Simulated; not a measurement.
Po31+, configuration [Kr] 4d10 4f7.

Method: non-relativistic Kohn-Sham, PBE, spin-polarised, spherical densities, point nucleus; open shells are filled with parallel spins first (spin-orbit coupling, left out, can overturn this in heavy ions); relativity is left out, which matters for an element this heavy; computed with a radial shooting solver on a logarithmic mesh with Libxc functionals.

Energy parts (Ry):
part                       energy
total                 -40404.9016
kinetic                40398.5547
electron-nucleus      -91826.6849
Hartree                11694.2849
exchange-correlation    -671.0563

Orbitals (lengths in bohr, moments of r in powers of bohr):
orbital  occ.  eigenvalue (Ry)      <r^2>
1s down     1        -6183.679  0.0004336
1s up       1        -6183.678  0.0004336
2s up       1        -1112.662   0.006709
2s down     1        -1112.617   0.006708
2p up       3        -1075.358   0.004939
2p down     3        -1075.332   0.004939
3s up       1        -326.6103    0.04080
3s down     1        -325.7772    0.04070
3p up       3        -308.8570    0.03740
3p down     3        -308.1067    0.03730
3d up       5        -275.7574    0.02858
3d down     5        -275.2285    0.02847
4s up       1        -127.5987     0.1754
4s down     1        -126.7579     0.1761
4p up       3        -119.6440     0.1754
4p down     3        -118.7975     0.1763
4d up       5        -105.0541     0.1720
4d down     5        -104.1732     0.1731
4f up       7        -85.70980     0.1539
4f down     0        -84.68657     0.1556

The highest occupied level is 4f up at -1166.1 eV. The spin density at the nucleus is -8.38 e/bohr^3 (1s 0.03, 2s -2.77, 3s -16.69, 4s 11.05). Spin moment in Bohr magnetons: 7. The electron density at the nucleus is 4.261e+05 e/bohr^3. The density falls to 0.001 e/bohr^3 at r = 1.15 bohr. Summed over all electrons, <r^2> = 4.844 bohr^2, which gives a Langevin (diamagnetic) susceptibility term of -3.84 x 10^-6 cm^3/mol. For comparison, the ionisation energy in NIST's Atomic Spectra Database is 1180 eV (theoretical). In exact Kohn-Sham theory the highest level is minus the ionisation energy; the functional's error, spin-orbit coupling or QED terms that a run lacks, the filling of open shells and the uncertainty of a tabulated value can all part the two. Virial ratio -V/T = 2.00016.

The run behind this needed 0.14 s on one thread (processor not recorded).
